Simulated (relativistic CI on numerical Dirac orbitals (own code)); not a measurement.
Radial Dirac CI calculation of In⁸⁺.

Command:

```sh
python run_levels.py task.json out
```

Input:

```
atom In  Z=49  charge=8  electrons=41
nucleus A=115  rms_radius_fm=4.6156
hamiltonian dirac-coulomb  breit=on  qed=on  c_scale=1
orbitals kli  potential=per-configuration
slater_scale 0.5
correlation none
mixing on
grid step=0.0125 r_max=22.4
scf mixing=0.4 start=green max_iterations=150 tolerance=2e-08 node_fill=0.05
configurations
  [Kr] 4d5
  [Ar] 3d10 4s2 4p5 4d6
  [Kr] 4d4 5s
end
```

Output:

```
SCF 1: [Kr] 4d5
 iter      energy (Ha)   residual   last orbital (Ha)
    1     -5809.006368   3.71e+00    -10.90304
    2     -5851.933914   1.61e+00     -7.56242
    3     -5861.534641   1.62e-01     -5.63825
    4     -5861.602803   7.78e-02     -5.75772
    5     -5861.614472   1.30e-02     -5.67709
    6     -5861.614615   4.69e-04     -5.66082
    7     -5861.614613   5.47e-04     -5.65962
    8     -5861.614636   7.07e-06     -5.66023
    9     -5861.614636   2.97e-06     -5.66022
   10     -5861.614636   5.96e-08     -5.66022
   11     -5861.614636   2.48e-09     -5.66022
SCF 2: [Ar] 3d10 4s2 4p5 4d6
 iter      energy (Ha)   residual   last orbital (Ha)
    1     -5806.055027   3.72e+00    -10.90304
    2     -5849.392068   1.60e+00     -7.54928
    3     -5858.943562   1.63e-01     -5.63903
    4     -5859.014477   7.93e-02     -5.76403
    5     -5859.025778   1.45e-02     -5.68840
    6     -5859.025988   5.12e-04     -5.66955
    7     -5859.025985   5.73e-04     -5.66837
    8     -5859.026010   6.63e-06     -5.66900
    9     -5859.026010   2.85e-06     -5.66900
   10     -5859.026010   6.21e-08     -5.66899
   11     -5859.026010   3.78e-09     -5.66899
SCF 3: [Kr] 4d4 5s
 iter      energy (Ha)   residual   last orbital (Ha)
    1     -5810.232219   3.66e+00     -5.95414
    2     -5850.625326   1.60e+00     -4.79451
    3     -5859.900969   1.52e-01     -4.05624
    4     -5859.956682   7.58e-02     -4.06988
    5     -5859.969147   1.40e-02     -4.01947
    6     -5859.969411   2.97e-04     -4.01187
    7     -5859.969413   4.63e-04     -4.01089
    8     -5859.969436   2.65e-05     -4.01100
    9     -5859.969436   3.32e-06     -4.01099
   10     -5859.969436   2.66e-07     -4.01098
   11     -5859.969436   1.18e-08     -4.01098
orbital energies (Ha): 3p3/2 -29.1005  3d3/2 -21.7746  3d5/2 -21.4866  4s -9.6539  4p1/2 -8.2478  4p3/2 -7.9782  4d3/2 -5.7039  4d5/2 -5.6602
configuration averages (Ha): Dirac-Coulomb, Breit, QED
  4p6 4d5                      -5861.614636    4.121062    2.751101
  4p5 4d6                      -5859.026010    4.115355    2.750871
  4p6 4d4 5s                   -5859.969436    4.122290    2.752936
levels: no., configuration, term, J, E (cm-1), weight
   1 4p6 4d5                6S   5/2              0.0  0.88
   2 4p6 4d5                4G   5/2          15823.6  0.34
   3 4p6 4d5                4G   7/2          19621.4  0.71
   4 4p6 4d5                4G   11/2         20301.0  0.81
   5 4p6 4d5                4P   3/2          20729.9  0.47
   6 4p6 4d5                4G   5/2          20947.7  0.42
   7 4p6 4d5                4G   9/2          21153.4  0.87
   8 4p6 4d5                4P   1/2          23218.2  0.65
   9 4p6 4d5                4D   7/2          25759.3  0.71
  10 4p6 4d5                4D   5/2          27613.7  0.39
  11 4p6 4d5                2I   11/2         29111.1  0.75
  12 4p6 4d5                4D   1/2          29186.3  0.70
  13 4p6 4d5                4D   3/2          30121.7  0.46
  14 4p6 4d5                2F   7/2          31610.3  0.42
lowest total energy -5854.910050 Ha
end: converged
```

Against the reference input this run has: Slater scale 0.5. The reference run ends at -5855.058697 Ha with Breit and QED terms.

Run time about 0.18 s of CPU on one thread of Neoverse-V2 (shared host).
